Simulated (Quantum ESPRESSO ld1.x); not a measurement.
All-electron atom: Am10+ in [Hg] 5f3 6p2 (the NIST ground configuration).

All-electron calculation, scalar-relativistic Kohn-Sham, LDA (Slater exchange, VWN5 correlation), spin-polarised, spherical densities, point nucleus; open shells are filled with parallel spins first. Program: ld1.x of Quantum ESPRESSO 7.5.

Energy parts (eV):
| part | energy |
|---|---|
| total | -825880.1 |
| kinetic | 986876.6 |
| electron-nucleus | -2092377.7 |
| Hartree | 292682.1 |
| exchange-correlation | -13061.0 |

Orbitals (lengths in bohr, moments of r in powers of bohr; r(max) is where P^2 peaks):
orbital  occ.  eigenvalue (eV)   <1/r>  r(max)
1s up       1          -125726   130.6  0.0076
1s down     1          -125725   130.6  0.0076
2s up       1         -23926.4   30.77   0.046
2s down     1         -23926.3   30.77   0.046
2p up       3         -19660.3   25.16   0.040
2p down     3         -19660.2   25.16   0.040
3s up       1         -6219.21   11.30   0.130
3s down     1         -6218.66   11.30   0.130
3p up       3         -5045.28   9.734   0.134
3p down     3         -5044.71   9.734   0.134
3d up       5         -4080.93   8.998   0.110
3d down     5         -4080.45   8.999   0.110
4s up       1         -1727.82   4.943   0.289
4s down     1         -1727.35   4.942   0.289
4p up       3         -1344.94   4.304   0.310
4p down     3         -1344.49   4.304   0.310
4d up       5         -978.749   3.889   0.313
4d down     5         -978.249   3.889   0.313
4f up       7         -596.913   3.552   0.271
4f down     7         -596.275   3.552   0.271
5s up       1         -507.285   2.265   0.593
5s down     1         -505.461   2.270   0.593
5p up       3         -385.749   1.949   0.664
5p down     3         -383.524   1.954   0.664
5d up       5         -262.323   1.647   0.742
5d down     5         -259.622   1.654   0.742
5f up       3         -145.701   1.239   0.892
5f down     0         -142.292   1.248   0.892
6s up       1         -188.949   1.065    1.21
6s down     1         -184.971   1.066    1.20
6p up       2         -152.278  0.9149    1.39
6p down     0         -148.396  0.9105    1.39

The highest occupied level is 5f up at -145.70 eV. The configuration is held as typed, so some empty levels lie below it. Spin moment in Bohr magnetons: 5. For comparison, the ionisation energy in NIST's Atomic Spectra Database is 163 eV (theoretical). In exact Kohn-Sham theory the highest level is minus the ionisation energy; the functional's error, spin-orbit coupling or QED terms that a run lacks, the filling of open shells and the uncertainty of a tabulated value can all part the two.

Beside tabulated values, note that scalar-relativistic runs lack spin-orbit coupling.

The run behind this took 0.96 s on one thread (processor not recorded).
